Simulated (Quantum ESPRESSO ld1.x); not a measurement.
Values are calculated unless marked as measured or tabulated.
Task: All-electron atom: Np16+ in [Xe] 4f14 5d9. Level of theory: Dirac Kohn-Sham, LDA (Slater exchange, Perdew-Zunger correlation), spin-unpolarised, spherical densities, point nucleus; open shells are shared between the two j in proportion to 2j + 1 (ld1.x of Quantum ESPRESSO 7.5).

Spin-orbit splittings of the eigenvalues, e(l+1/2) - e(l-1/2), with zeta = 2 splitting/(2l+1) and mean radii in bohr:

shell  occ.  splitting (eV)  zeta (eV)  <r> j=l-1/2  <r> j=l+1/2
2p        6            4038       2692      0.04495      0.05532
3p        6               ?          ?       0.1359       0.1546
3d       10           188.3      75.31       0.1332       0.1387
4p        6           245.7      163.8       0.3122       0.3490
4d       10           45.12      18.05       0.3449       0.3558
4f       14           11.94      3.410       0.3429       0.3482
5p        6           62.56      41.71       0.6653       0.7357
5d        9           10.14      4.058       0.7969       0.8178

Estimate the 3p splitting.

Result: 933.4 eV (zeta = 622.2 eV).

The run behind this took 0.88 s on one thread (processor not recorded).
